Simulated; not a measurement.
`OC[CH2][InH2]` + HCl → `ClC[CH2][InH2]` + H₂O  (substitution at a C–O bond)

Computed with an electronic-structure code on PBE0-D4/def2-TZVP structures; ΔE is electronic, products minus reactants. CCSD(T)/CBS adds triple-zeta CCSD(T) − MP2 to the extrapolated MP2 energy (def2 sets, frozen cores). This one scheme is used for every species. Functionals use def2-TZVPP. def2 core potentials past Kr. For In outer-core shells are correlated without core-valence functions, which leaves a few kJ/mol of doubt a bond. Each species was taken in one conformer, which may not be the lowest. Close contacts that the SMILES don't draw, and that count in the energies: In···O 2.48 Å in `OC[CH2][InH2]`; In···Cl 2.94 Å in `ClC[CH2][InH2]`.

Question: Is it downhill or uphill in electronic energy at CCSD(T)/CBS, and by how much? (Estimate.)

Answer: The calculation gave: Downhill: ΔE = -21.2 kJ/mol.

Question: What do these levels give: PBE-D4, r2SCANh-D4, PBE-QIDH, r2SCAN, CAM-B3LYP, CCSD/CBS(def2)? (An estimate is asked.)

Answer: The calculation gave: PBE-D4 -20.1, r2SCANh-D4 -17.0, PBE-QIDH -17.8, r2SCAN -16.4, CAM-B3LYP -8.8, CCSD/CBS(def2) -19.5 kJ/mol.

Largest T1 diagnostic among the species: 0.013.

The D4 term adds −3.3 kJ/mol with B3LYP and −1.7 kJ/mol with PBE0; it sums over pairs of atoms, weighted by their polarisabilities, and B3LYP, whose exchange is more repulsive, gets the larger term. At CCSD(T), def2-SVP lies +26.8 kJ/mol from the extrapolated value and def2-TZVPP +7.9 kJ/mol. Leaving LDA and LC-ωPBE aside and taking each functional with its dispersion term where it has one, the values, not all of them listed here, spread over 11.0 kJ/mol, from revPBE-D4 to CAM-B3LYP-D4. LDA lies +6.5 kJ/mol from PBE without D4.

B3LYP here is the variant with VWN-RPA as its local correlation; programs differ in this.

Wall-clock times of runs on species here (2 to 11 atoms): revPBE-D4/def2-TZVPP single point (4 runs), 0.2 to 2.6 s each; PBE0-D4/def2-TZVPP single point (4 runs), 0.2 to 3.2 s each; B3LYP-D4/def2-TZVPP single point (4 runs), 0.25 to 5.5 s each; CCSD(T)/def2-SVP single point (4 runs), 0.1 to 6 s each; PBE0-D4/def2-TZVP relaxation (4 runs), 0.65 to 39 s each; CCSD(T)/def2-TZVPP single point (4 runs), 0.25 s to 3 min each. They ran on 2 to 4 threads of Arm Neoverse V1 or Arm Neoverse V2 (where recorded). Some hosts were shared, and the program was a development build.
